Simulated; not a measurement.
The geometry has C4v symmetry (within 0.05 Å) and had no frequency check at the DFT level, so a distortion to lower symmetry isn't ruled out.

B3LYP has the VWN-RPA correlation part, as in Gaussian. 

Z-matrix (Å, degrees):
```
Ga
N 1 2.0349
C 2 1.3844 1 124.90
N 3 1.3276 2 127.58 1 -15.00
C 4 1.3276 3 123.55 2 -1.68
N 5 1.3844 4 127.58 3 1.68
C 6 1.3844 5 108.66 4 -178.61
N 7 1.3276 6 127.58 5 178.61
C 8 1.3276 7 123.55 6 -1.68
N 9 1.3844 8 127.58 7 1.68
C 10 1.3844 9 108.66 8 -178.61
N 11 1.3276 10 127.58 9 178.61
C 12 1.3276 11 123.55 10 -1.68
N 13 1.3844 12 127.58 11 1.68
C 14 1.3844 13 108.66 12 -178.61
N 15 1.3276 14 127.58 13 178.60
C 16 1.3276 15 123.55 14 -1.68
C 15 1.4613 16 123.30 17 177.37
C 18 1.4024 15 132.22 16 0.84
H 19 1.0996 18 120.44 15 0.28
C 19 1.4027 20 122.02 18 -179.79
H 21 1.1006 19 119.59 20 0.07
C 21 1.4155 22 119.17 19 -179.99
H 23 1.1006 21 119.17 22 0.00
C 23 1.4027 24 119.59 21 -179.98
H 25 1.0996 23 122.02 24 -0.07
C 25 1.4024 26 120.44 23 -179.79
C 7 1.4613 8 123.30 9 177.37
C 28 1.4024 7 132.22 8 0.84
H 29 1.0996 28 120.44 7 0.28
C 29 1.4027 30 122.02 28 -179.79
H 31 1.1006 29 119.59 30 0.07
C 31 1.4155 32 119.17 29 -179.98
H 33 1.1006 31 119.17 32 0.00
C 33 1.4027 34 119.59 31 -179.98
H 35 1.0996 33 122.02 34 -0.07
C 35 1.4024 36 120.44 33 -179.79
C 11 1.4613 12 123.30 13 177.38
C 38 1.4024 11 132.22 12 0.83
H 39 1.0996 38 120.44 11 0.28
C 39 1.4027 40 122.02 38 -179.79
H 41 1.1006 39 119.59 40 0.07
C 41 1.4155 42 119.17 39 -179.98
H 43 1.1006 41 119.17 42 0.00
C 43 1.4027 44 119.59 41 -179.99
H 45 1.0996 43 122.02 44 -0.07
C 45 1.4024 46 120.44 43 -179.79
C 3 1.4613 4 123.30 5 177.37
C 48 1.4024 3 132.22 4 0.83
H 49 1.0996 48 120.44 3 0.28
C 49 1.4027 50 122.02 48 -179.79
H 51 1.1006 49 119.59 50 0.07
C 51 1.4155 52 119.17 49 -179.98
H 53 1.1006 51 119.17 52 0.00
C 53 1.4027 54 119.59 51 -179.99
H 55 1.0996 53 122.02 54 -0.07
C 55 1.4024 56 120.44 53 -179.80
Cl 1 2.2056 2 104.19 3 -82.12
```
Charge 0, spin multiplicity 1.

Q: Estimate the HOMO–LUMO gap, total energy, LUMO, dipole moment, HOMO, vertical electron affinity (Delta-SCF), vertical ionisation energy (Delta-SCF) and charge on the central atom (Mulliken) that the program with B3LYP-D3(BJ)/def2-SVP // PBE-D3(BJ)/def2-SVP returns for this input.

A: 
- HOMO–LUMO gap = 2.11 eV
- total energy = -4051.0002 Ha
- LUMO = -3.24 eV
- dipole moment = 3.13 D
- HOMO = -5.35 eV
- vertical electron affinity (Delta-SCF) = 2.16 eV
- vertical ionisation energy (Delta-SCF) = 6.41 eV
- charge on the central atom (Mulliken) = 0.79 e
